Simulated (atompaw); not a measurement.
# Plane-wave convergence, PAW (atompaw) potential for platinum (Pt)

atompaw 4.2.0.5 input, output lines left out:

```
Pt 78
GGA-PBESOL scalarrelativistic loggrid 2001 logderivrange -3 5 201
6 6 5 4 0 0
6 0 0
6 1 0
5 2 9
0 0 0
c
c
c
c
c
v
c
c
c
c
v
c
c
v
c
2
2.95 2.75 2.00 1.95
y
1.3
n
y
0.65
n
y
-0.45
n
custom rrkj vanderbiltortho sinc
bessel
2.95
2.35
2.95
2.95
2.95
2.95
```

The pseudo-atom Hamiltonian at the reference potential is diagonalised in spherical Bessel functions j_l(qr) that vanish at 20 bohr, with q² up to the cutoff. All-electron valence levels (Ry): 6s -0.9477, 6p -0.4824, 5d -1.0535.

Problem. How do the lowest levels (Ry) of each channel move with the cutoff, and are there ghosts?

Solution.

```tsv
cutoff (Ry)	s #1	p #1	d #1	f #1	f #2	Σ f·Δε (mRy)
8	-0.9477	-0.4824	-1.0459	-0.0492	0.0491	68.0
10	-0.9477	-0.4824	-1.0517	-0.0493	0.0491	15.9
12	-0.9477	-0.4824	-1.0532	-0.0493	0.0491	3.1
15	-0.9477	-0.4824	-1.0533	-0.0493	0.0491	1.9
18	-0.9477	-0.4824	-1.0534	-0.0493	0.0491	0.7
21	-0.9477	-0.4824	-1.0535	-0.0493	0.0491	0.3
25	-0.9477	-0.4824	-1.0535	-0.0493	0.0491	0.2
400	-0.9477	-0.4825	-1.0535	-0.0493	0.0491	0.0
```

Result: no extra level below or beside the all-electron valence levels (s, p, d, f tested); 10 mRy is reached at 12 Ry and 1 mRy at 18 Ry.

The atompaw run behind this needed 13 s (wall time) on one thread (processor not recorded).
